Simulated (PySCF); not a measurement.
# Spin-rotation constants: SMILES n1cnsc1C1CC1, C5H6N2S

Molfile (atoms numbered from 1):
```
C5H6N2S
     RDKit          3D

 14 15  0  0  0  0  0  0  0  0999 V2000
    2.7950    0.2684    0.7286 C   0  0  0  0  0  0  0  0  0  0  0  0
    2.8252   -0.2814   -0.4506 N   0  0  0  0  0  0  0  0  0  0  0  0
    1.3016   -0.5598   -0.9623 S   0  0  0  0  0  0  0  0  0  0  0  0
    0.6498    0.1165    0.5205 C   0  0  0  0  0  0  0  0  0  0  0  0
   -0.7693    0.2154    0.8084 C   0  0  0  0  0  0  0  0  0  0  0  0
   -1.7410    0.4887   -0.3148 C   0  0  0  0  0  0  0  0  0  0  0  0
   -1.7065   -0.8598    0.3124 C   0  0  0  0  0  0  0  0  0  0  0  0
    1.6054    0.5069    1.3048 N   0  0  0  0  0  0  0  0  0  0  0  0
    3.7068    0.5292    1.2344 H   0  0  0  0  0  0  0  0  0  0  0  0
   -0.9676    0.6609    1.7746 H   0  0  0  0  0  0  0  0  0  0  0  0
   -2.5756    1.1386   -0.1034 H   0  0  0  0  0  0  0  0  0  0  0  0
   -1.3332    0.6029   -1.3079 H   0  0  0  0  0  0  0  0  0  0  0  0
   -1.2743   -1.6748   -0.2484 H   0  0  0  0  0  0  0  0  0  0  0  0
   -2.5169   -1.1522    0.9617 H   0  0  0  0  0  0  0  0  0  0  0  0
  1  2  2  0
  2  3  1  0
  3  4  1  0
  4  5  1  0
  5  6  1  0
  6  7  1  0
  4  8  2  0
  8  1  1  0
  7  5  1  0
  1  9  1  0
  5 10  1  0
  6 11  1  0
  6 12  1  0
  7 13  1  0
  7 14  1  0
M  END
```

Computed with PySCF 2.14.0, GIAO wB97X-D/pcSseg-1 magnetisability, rotational g tensor and spin-rotation constants, non-relativistic, gas phase. Geometry: GFN2-xTB.

Task: Give the nuclear spin-rotation constants along the inertial axes (H = +C I·J) beside the isotropic shieldings.

Result: Rotational constants 4.3535, 1.3762, 1.1383 GHz. A star marks the isotopologue with that one atom substituted, in its own axes.
```tsv
atom	isotope	Caa (kHz)	Cbb (kHz)	Ccc (kHz)	mean (kHz)	σ (ppm)
N2	14N	1.026	0.288	0.048	0.454	-42.9
N8	14N	1.175	0.269	0.053	0.499	-61.3
H9	1H	0.245	-0.066	-0.103	0.025	23.5
H10	1H	-0.405	0.021	-0.121	-0.168	29.2
H11	1H	-0.163	-0.135	-0.078	-0.125	30.4
H12	1H	-0.384	-0.065	-0.093	-0.181	31.1
H13	1H	-0.383	-0.065	-0.094	-0.181	31.1
H14	1H	-0.164	-0.135	-0.077	-0.125	30.4
C1	13C*	2.122	0.490	0.281	0.964	21.4
S3	33S*	1.880	0.722	0.427	1.010	96.3
C4	13C*	2.451	0.679	0.282	1.137	-23.9
C5	13C*	0.547	0.213	0.160	0.307	169.0
C6	13C*	0.455	0.156	0.241	0.284	166.9
```
For the geometry as given, no vibrational averaging.

Task: How do the rotational constants and the g tensor change when H9, H10, H11, H12, H13, H14 are replaced by deuterium?

Result: Constants 3.8889, 1.2201, 1.0271 GHz; g -0.0523, -0.0171, 0.0057, against -0.0581, -0.0192, 0.0066 before.

Cost: the PySCF run behind this (14 atoms in its input) needed 34 s of wall time on one thread of Arm Neoverse V1, with a peak memory of 0.96 GiB. The host was shared with other jobs.
